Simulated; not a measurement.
Reactions of `CC[SiH2][SnH3]`.

Program: an electronic-structure code. Geometries: PBE0-D4/def2-TZVP. ΔE: electronic, gas phase. CBS: MP2 limit from def2 TZ/QZ plus the TZ coupled-cluster correction, frozen cores. This one scheme is used for every species. Functionals use def2-TZVPP. Elements past krypton have def2 core potentials. For I, Sn, Te outer-core shells are correlated without core-valence functions, which leaves a few kJ/mol of doubt a bond. Each species was taken in one conformer, which may not be the lowest.

| reaction | ωB97X-V (kJ/mol) | CCSD(T)/CBS(def2) (kJ/mol) |
| --- | --- | --- |
| `CC[SiH2][SnH3]` + `C=C[SiH2]I` → `C=C[SiH2][SnH3]` + `CC[SiH2]I` | -2 | -1 |
| `CC[SiH2][SnH3]` + `C[Si](O)(F)F` → `C[Si](F)(F)[SnH3]` + `CC[SiH2]O` | 48 | 52 |
| `CC[SiH2][SnH3]` + `C#CCCS` → `SC[CH2][SnH3]` + `C#C[SiH2]CC` | -1 | -8 |
| `CC[SiH2][SnH3]` + `OC(O)=CF` → `OC(O)=[CH][SnH3]` + `CC[SiH2]F` | -199 | -211 |
| `CC[SiH2][SnH3]` + `CF` → `FC[SiH2][SnH3]` + `CC` | 10 | 14 |
| `CC[SiH2][SnH3]` + `FC(F)(F)[TeH]` → `CC[SiH2][TeH]` + `F[C](F)(F)[SnH3]` | -56 | -56 |
| `CC[SiH2][SnH3]` + `CCN` → `CC[SiH2]N` + `C[CH2][SnH3]` | -62 | -68 |
| `CC[SiH2][SnH3]` + `C[SiH2][SiH2]O` → `CC[SiH2]C` + `O[SiH2][SiH2][SnH3]` | -11 | -13 |
| `CC[SiH2][SnH3]` + `O[SiH2][SiH2]F` → `O[SiH2][SiH2][SnH3]` + `CC[SiH2]F` | -26 | -28 |

Largest T1 diagnostic: 0.013, for `F[C](F)(F)[SnH3]`.

Wall-clock times of runs on species here: PBE0-D4/def2-TZVP vibrational analysis (16 runs), 7.5 s to 2.4 min each. They ran on 2 to 4 threads of various AMD EPYC, Arm Neoverse and Intel Xeon processors (where recorded), plus one NVIDIA H100 GPU for one of the runs. Some shared hosts and GPUs; development build.
